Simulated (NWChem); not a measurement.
```tsv
	SMILES	formula	geometry optimised at
A	N[Te]O	NH3TeO	PBE0/def2-SVP
B	[OH][Cd][NH2]	CdNH3O	PBE0/def2-SVP
C	N[Se]O	NH3SeO	PBE0/def2-SVP
D	[Mg]([NH2])[OH]	MgNH3O	PBE0/def2-SVP
```

Q: Rank by lowest singlet excitation energy, lowest first, as NWChem gives it at PBE0/def2-SVPD, TDA; def2 core potentials past Kr. Flexible species stand in one conformer each, which need not be the lowest.

A: A (3.51 eV), D (4.13 eV), C (4.43 eV), B (4.94 eV)
